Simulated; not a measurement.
Fr27+, 60 electrons, occupied as [Xe] 4f4 6s2 (not the ground configuration).

All-electron calculation, scalar-relativistic Kohn-Sham, PBE, spin-polarised, spherical densities, point nucleus; open shells are filled with parallel spins first (spin-orbit coupling, left out, can overturn this in heavy ions). Program: a radial shooting solver on a logarithmic mesh with Libxc functionals.

Energy parts (hartree):
total: -23839.2451
kinetic: 27549.8343
electron-nucleus: -57862.1335
Hartree: 6858.2412
exchange-correlation: -385.1871

Orbitals (lengths in bohr, moments of r in powers of bohr):
orbital,occ.,eigenvalue (hartree),<r^2>
1s down,1,-3763.051,0.0003051
1s up,1,-3763.051,0.0003051
2s up,1,-718.4543,0.004597
2s down,1,-718.4465,0.004597
2p up,3,-612.6358,0.004010
2p down,3,-612.6290,0.004010
3s up,1,-205.1512,0.02933
3s down,1,-204.9420,0.02929
3p up,3,-175.3066,0.03083
3p down,3,-175.0889,0.03078
3d up,5,-147.3710,0.02555
3d down,5,-147.2043,0.02550
4s up,1,-74.41610,0.1282
4s down,1,-74.12146,0.1285
4p up,3,-64.12827,0.1441
4p down,3,-63.85422,0.1445
4d up,5,-53.34280,0.1506
4d down,5,-53.07180,0.1512
4f up,4,-42.31669,0.1359
4f down,0,-42.00070,0.1368
5s up,1,-34.60513,0.4500
5s down,1,-34.51697,0.4520
5p up,3,-30.66279,0.5169
5p down,3,-30.59150,0.5192
5d up,0,-26.25530,0.5882
5d down,0,-26.19264,0.5911
6s up,1,-19.89151,1.245
6s down,1,-19.85737,1.249
6p up,0,-18.07303,1.420
6p down,0,-18.04345,1.425

The highest occupied level is 6s down at -540.35 eV. The configuration is held as typed, so some empty levels lie below it. Summed over all electrons, <r^2> = 10.21 bohr^2, which gives a Langevin (diamagnetic) susceptibility term of -8.09 x 10^-6 cm^3/mol.

Time and hardware: the calculation behind this took 0.19 s on one thread (processor not recorded).
